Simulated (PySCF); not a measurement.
Unknown compound

Molecular formula: C8H11NO. Simulated spectra:

¹H NMR (300 MHz, computed): δ 7.56 (m, 1H), 7.07 (s, 1H), 7.00 (d, 1H), 6.66 (d, 1H), 3.92 (s, 3H), 3.75 (s, 2H), 0.69 (br s, 2H).

¹³C{¹H} NMR (computed): δ 167.7 (C), 155.0 (C), 135.7 (CH), 123.9 (CH), 121.7 (CH), 110.2 (CH), 55.7 (CH3), 54.3 (CH2).

Theory: geometry from GFN2-xTB, shielding tensors at PBE0/pcSseg-1 (GIAO), in PySCF 2.14.0 with density-fitted response routines (relativity neglected, fast rotation and ring inversion assumed for equivalent nuclei, one conformer, in vacuum).

Chemical shifts δ = σref − σ; ¹H and ¹³C against TMS, all at this level.

**Question.** Which of these isomers gave the spectra?
A. COc1cccc(CN)c1
B. CCCc1cc[n+]([O-])cc1
C. C=C[C@@H](C)Nc1ccoc1

**Answer.** A. 

1. Rings plus π bonds: 4 (1 ring in the answer).
2. 8 carbon signals for 8 carbons: no two carbons are equivalent.
3. Carbon types of the structure: 2 × C, 4 × CH, 1 × CH2, 1 × CH3, leaving 2 H on heteroatoms.
4. δC 167.7: aromatic carbon bearing oxygen; an ipso carbon deshielded by its heteroatom.
5. δC 155.0: substituted aromatic carbon.
6. δC 135.7, 123.9, 121.7, 110.2: aromatic CH.
7. δH 7.56, 7.07, 7.00, 6.66: hydrogen on an aromatic CH.
8. δH 0.69: hydrogen on an amine nitrogen; exchangeable, gas-phase position.

The others: CCCc1cc[n+]([O-])cc1 would give 6 carbon signals, not 8; C=C[C@@H](C)Nc1ccoc1 would give 8 signals for carbon-bound and other non-exchanging H, not 6.

Exchangeable OH/NH protons stand at their gas-phase positions; hydrogen bonding in a real sample shifts them, mostly to higher δ. Shifts are as computed. Against solution values, carbons near 30 ppm lie about +3 ppm off and those near 130 ppm about +5 ppm. Of 1211 compounds with measured shifts, 218 miss one by over three times the rms of a fit or turn the order of signals round; such compounds aren't used in these exercises. No couplings were computed; multiplicities are counted from neighbouring protons, with m where these are inequivalent, close in shift, in a saturated or five-membered ring or joined by F or P, and br s for small geminal =CH2 splittings.

Run times: 3 timed runs behind this (PBE0/pcSseg-1 NMR shielding; inputs of 21 atoms) took 47 to 92 s of wall time each, on one thread of Arm Neoverse N1 (where recorded). Some hosts were shared with other jobs.
